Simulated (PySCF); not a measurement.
# `B[C@@H]1[C@H]2C[C@H](F)[C@@H]12`, C₅H₈BF

Geometry:
```csv
atom,x (Å),y (Å),z (Å)
B1,2.302,-0.278,0.166
C2,0.837,-0.016,0.537
C3,-0.193,-0.904,-0.155
C4,-1.571,-0.609,0.430
C5,-1.405,0.863,-0.004
F6,-2.307,1.216,-0.971
C7,-0.041,0.516,-0.588
H8,2.567,-0.657,-0.954
H9,3.197,-0.121,0.962
H10,0.591,0.317,1.553
H11,0.104,-1.818,-0.674
H12,-2.387,-1.054,-0.156
H13,-1.720,-0.825,1.500
H14,-1.423,1.639,0.781
H15,0.369,0.938,-1.508
```

Computed, not measured: TDDFT CAM-B3LYP/def2-SVPD circular dichroism and optical rotation, one conformer, gas phase in PySCF 2.14.0. Geometry: PBE0-D3(BJ)/def2-SVP.

Problem. Draw the ECD and absorption spectra from the lowest 8 states, each a Gaussian of half-width 0.35 eV at 1/e height.

Solution. 
```csv
E (eV),λ (nm),Δε (L mol⁻¹ cm⁻¹),ε (L mol⁻¹ cm⁻¹)
5.15,241,-0.04,1.15
5.30,234,-0.12,3.3
5.45,228,-0.25,6.84
5.60,222,-0.42,11.5
5.75,216,-0.70,22.1
5.90,210,-1.24,70.8
6.05,205,-1.97,304
6.20,200,-2.34,1180
6.35,195,-1.78,3420
6.50,191,-0.30,7050
6.65,187,+1.39,10100
6.80,182,+2.28,10100
6.95,179,+2.02,7060
7.10,175,+1.34,3500
7.25,171,+1.28,1500
7.40,168,+2.19,1140
7.55,164,+3.55,1520
7.70,161,+4.37,1920
7.85,158,+3.58,2210
8.00,155,+0.38,2500
```
Δε uses R in velocity form, ε uses f in length form. Only the states computed contribute, so the short-wavelength end is incomplete.

The PySCF run behind this (15 atoms in its input) took 74 s (wall time) on one thread of Arm Neoverse V1, with a peak memory of 0.92 GiB. The host was shared with other jobs.
